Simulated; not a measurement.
Reaction (formal exchange of groups at a Te–Ga bond): `[CH3][Ga]([F])[TeH]` + `C=NC=N` → `C=NC(=N)[TeH]` + `[CH3][GaH][F]`

Calculated with an electronic-structure code (gas phase, PBE0-D4/def2-TZVP geometries, no zero-point term in ΔE). CBS: MP2 limit from def2 TZ/QZ plus the TZ coupled-cluster correction, frozen cores. DFT in def2-TZVPP. def2 core potentials past Kr. For Ga, Te outer-core shells are correlated without core-valence functions, which leaves a few kJ/mol of doubt a bond. Scalar relativity is left out up to krypton. One conformer a species, not always the lowest.

`[CH3][Ga]([F])[TeH]`:

Cartesian coordinates in Å:
```
C -0.666 1.064 0.192
Ga -0.116 -0.807 0.238
F -1.155 -1.937 1.107
Te 1.866 -2.001 -0.736
H -1.626 1.143 -0.323
H 0.070 1.681 -0.323
H -0.795 1.427 1.213
H 2.422 -0.572 -1.369
```

`C=NC=N`:

```xyz
8

C     0.603   -0.899   -0.907
N    -0.096    0.122   -0.648
C    -0.277    0.420    0.715
N    -0.944    1.400    1.137
H     1.052   -1.531   -0.130
H     0.777   -1.179   -1.944
H     0.200   -0.256    1.437
H    -1.316    1.922    0.341
```

`C=NC(=N)[TeH]`:

Z-matrix (Å, degrees):
```
C
N 1 1.262
H 1 1.095 2 123.3
H 1 1.089 2 118.8 3 -179.7
C 2 1.389 1 120.2 3 -2.2
Te 5 2.122 2 115.4 1 96.8
N 5 1.260 2 127.4 1 -87.7
H 6 1.657 5 93.8 2 -1.6
H 7 1.021 5 111.2 2 2.7
```

`[CH3][GaH][F]`:

```xyz
7

C     0.923   -0.128   -0.010
Ga   -1.023   -0.007   -0.019
F    -1.649    1.569    0.478
H     1.309    0.163   -0.990
H     1.337    0.556    0.732
H     1.263   -1.143    0.197
H    -2.159   -1.010   -0.389
```

(1) Is it downhill or uphill in electronic energy at CCSD(T)/CBS, and by how much? (An estimate is asked.)

(2) What do these levels give: BLYP-D4, PBE0-D4, r2SCAN0-D4, CAM-B3LYP, CCSD(T)/def2-SVP, SCS-MP2/def2-QZVPP? (An estimate is asked.)

Largest T1 diagnostic among the species: 0.014.

## Answers

(1) The calculation gave: Uphill: ΔE = +149.5 kJ/mol.

(2) The program gave: BLYP-D4 131.8, PBE0-D4 147.7, r2SCAN0-D4 152.3, CAM-B3LYP 146.8, CCSD(T)/def2-SVP 162.8, SCS-MP2/def2-QZVPP 144.9 kJ/mol.

From PBE to PBE0 (25 % exact exchange), in def2-TZVPP and without D4, ΔE moves by +10.3 kJ/mol. At CCSD(T), def2-SVP lies +13.3 kJ/mol from the extrapolated value and def2-TZVPP −0.5 kJ/mol. The D4 term adds −6.2 kJ/mol with B3LYP and −3.1 kJ/mol with PBE0; it sums over pairs of atoms, weighted by their polarisabilities, and B3LYP, whose exchange is more repulsive, gets the larger term.

B3LYP here is the variant with VWN-RPA as its local correlation; programs differ in this.

Wall times of runs on species here (7 to 9 atoms): BLYP-D4/def2-TZVPP single point (4 runs), 1 to 1.9 s each; PBE0-D4/def2-TZVPP single point (4 runs), 1.3 to 2.7 s each; CCSD(T)/def2-SVP single point (4 runs), 1.6 to 7 s each; MP2/def2-QZVPP single point (4 runs), 8 to 18 s each; CCSD(T)/def2-TZVPP single point (4 runs), 24 s to 2.4 min each; PBE0-D4/def2-TZVP vibrational analysis (4 runs), 39 s to 2.1 min each. They ran on 2 to 4 threads of Arm Neoverse V2 or Intel Xeon Platinum 8259CL (where recorded). Some hosts were shared with other jobs. The program was a development build.
